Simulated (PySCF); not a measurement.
**3-Hydroxypyridine: calculation and literature**

Numbering as in the mapped SMILES `[OH:1][c:2]1[cH:3][cH:4][cH:5][n:6][cH:7]1`. Each H is labelled by its parent atom.

Published estimates (parent shift plus substituent increments) and measurements: δ ¹³C C2 155.0; C5 141.2; C7 139.1; C4 124.9; C3 123.5 ppm (estimated from measurements, as parent shift plus tabulated substituent increment; solution, not stated per compound (mostly CDCl3 or CCl4); Pretsch, Buehlmann, Badertscher, Structure Determination of Organic Compounds, 4th ed. (2009)).

[PySCF: PBE0-D3(BJ)/def2-SVP geometry; σ from GIAO-PBE0/pcSseg-1; no solvent; a single conformation; non-relativistic Hamiltonian]

Task: How close does the calculation come?

Result: 
Reference values: estimated from measurements, as parent shift plus tabulated substituent increment (solution, not stated per compound (mostly CDCl3 or CCl4); Pretsch, Buehlmann, Badertscher, Structure Determination of Organic Compounds, 4th ed. (2009)).
| atoms | quantity | reference | computed | computed, scaled |
| --- | --- | --- | --- | --- |
| C2 | δ ¹³C | 155.0 | 157.3 | 152.2 |
| C5 | δ ¹³C | 141.2 | 147.0 | 142.1 |
| C7 | δ ¹³C | 139.1 | 139.6 | 134.9 |
| C4 | δ ¹³C | 124.9 | 129.3 | 125.0 |
| C3 | δ ¹³C | 123.5 | 125.5 | 121.3 |

Computed shifts are σ(ref) − σ with the named reference compound (TMS for H and C) calculated as an isolated molecule at the same level. The measured values may be among those fitted. Empirical linear scaling, fitted to shifts measured mostly in CDCl3 for H and C (δ vs TMS): ¹³C (scatter 2.0 ppm rms, 2.2 ppm with the 3 outliers that the fit left out). Occasional misses reach two or three times the rms, and more in compound classes unlike the fitted ones.

Task: How far are the unscaled ¹³C shifts from the references?

Result: Mean signed difference +3.00 ppm, mean absolute 3.00 ppm over 5 comparisons; the largest is +5.8 ppm at C5 (aromatic CH next to a ring nitrogen).

Cost: the PBE0/pcSseg-1 NMR shielding run behind this (12 atoms in its input) needed 14 s on one thread (processor not recorded).
